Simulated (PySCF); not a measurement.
The same groups moved round the core (benzothiophene cyano+silyl). Gas-phase values, no solvent. Strings in code marks are SMILES.

These are PBE-D3(BJ)/def2-TZVP // PBE-D3(BJ)/def2-SVP (PySCF) values and carry that method's errors. All candidates: neutral, multiplicity 1. Excitations are Tamm–Dancoff values on a coarser integration grid. The basis has no diffuse functions, so Rydberg states are missing or too high.

```json
{
  "brightest of the four lowest singlets (TDA)": "4.85 eV",
  "HOMO": "-6.07 eV",
  "dipole_moment": "5.22 D"
}
```

**Question.** Identify which member has these values.
A. `N#Cc1cc2sccc2cc1[SiH3]`
B. `N#Cc1c([SiH3])ccc2sccc12`
C. `N#Cc1cc2ccsc2cc1[SiH3]`
D. `N#Cc1cc2cccc([SiH3])c2s1`

**Answer.** C, `N#Cc1cc2ccsc2cc1[SiH3]`. The others give `N#Cc1c([SiH3])ccc2sccc12`: 4.98 eV, -6.01 eV, 4.29 D; `N#Cc1cc2cccc([SiH3])c2s1`: 4.64 eV, -6.14 eV, 5.02 D; `N#Cc1cc2sccc2cc1[SiH3]`: 4.83 eV, -6.06 eV, 5.60 D
